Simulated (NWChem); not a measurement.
```
               SMILES   formula  geometry optimised at
-  ------------------  --------  ---------------------
A  [Ag](<-[PH3])[CH3]    CH6AgP    PBE-D3(BJ)/def2-SVP
B          [Se](Br)OC  CH3BrOSe    PBE-D3(BJ)/def2-SVP
C        [F][InH][Br]    InHBrF          PBE0/def2-SVP
D             CC[Se]F   C2H5FSe          PBE0/def2-SVP
```

Task: Rank by dipole moment, lowest first, as NWChem gives it at r2SCAN0/def2-SVP; def2 core potentials past Kr. Flexible species stand in one conformer each, which need not be the lowest.

Result: B (1.88 D), D (2.59 D), C (2.93 D), A (5.70 D)
